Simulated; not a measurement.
The numbers below are computed, except where a source is named.
Th LXXIII, configuration [Ar] (the NIST ground configuration). Code: a radial shooting solver on a logarithmic mesh with Libxc functionals. Model: scalar-relativistic Kohn-Sham, LDA (Slater exchange, VWN5 correlation), spin-polarised, spherical densities, finite nucleus; Fermi nuclear charge, rms radius 5.7848 fm.

Radial electron density D(r) = 4 pi r^2 rho(r):

```
   r/bohr * D(r) (the largest magnitude, 158, reaches the edge; | marks zero)
 0.001463 |          *
 0.001802 |             *
 0.002236 |                 *
 0.002775 |                      *
 0.003444 |                           *
 0.004274 |                                 *
 0.005263 |                                     *
 0.006531 |                                         *
 0.008106 |                                           *
  0.01006 |                                           *
  0.01249 |                                         *
  0.01537 |                                       *
  0.01908 |                                      *
  0.02368 |                                         *
  0.02939 |                                                *
  0.03618 |                                                      *
  0.04491 |                                                      *
  0.05574 |                                            *
  0.06917 |                              *
  0.08585 |                     *
   0.1057 |                      *
   0.1312 |                        *
   0.1628 |                    *
   0.2021 |         *
   0.2508 |  *
   0.3088 *
   0.3832 *
   0.4756 *
```

D(r) has 3 maxima, at r = 0.00899, 0.0405, 0.130 bohr, and minima at 0.0182, 0.0930 bohr, inside which lie 1.87, 10.39 electrons.

The run behind this needed 0.11 s on one thread (processor not recorded).
